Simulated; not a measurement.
Program: an electronic-structure code.

input.yaml

```yaml
crystal:
  periodic: [false, false, false]
  atoms:
    - { symbol: Ga, position_ang: [0.394403, 0.0, 0.227732] }
    - { symbol: H, position_ang: [0.395026, 0.0, 1.795684] }
    - { symbol: H, position_ang: [1.752638, 0.0, -0.55564] }
    - { symbol: H, position_ang: [-0.963466, 0.0, -0.556277] }
basis:
  gaussian: { orbitals: def2-TZVP }
hamiltonian:
  xc: pbe0
neb:
  order_check: false
  images: 1
  f_tol: 0.03
  max_iterations: 8
  climbing: true
  final_atoms:
    - { symbol: Ga, position_ang: [-1.27935338, 0.0193068, -0.74638919] }
    - { symbol: H, position_ang: [2.61513908, -0.00643404, 1.94616263] }
    - { symbol: H, position_ang: [2.98051245, -0.00643404, 1.29571269] }
  initial_path: idpp
```

Launched with:

```bash
$ dft run input.yaml --threads 1 --pin off --max-ram 2048MiB --backend cpu --events-out ev --progress --plain --runs-dir out
```

What does the program answer?

The program refused the input.

```
Error: invalid value for `neb.final_atoms`: lists 3 atoms but crystal.atoms has 4 — the final endpoint must contain the same atoms in the same order
```

Run time: the PBE0/def2-TZVP path search behind this (4 atoms in its input) lasted 0.02 s of wall time on one thread of Arm Neoverse V2. The host was shared with other jobs. The program was a development build.
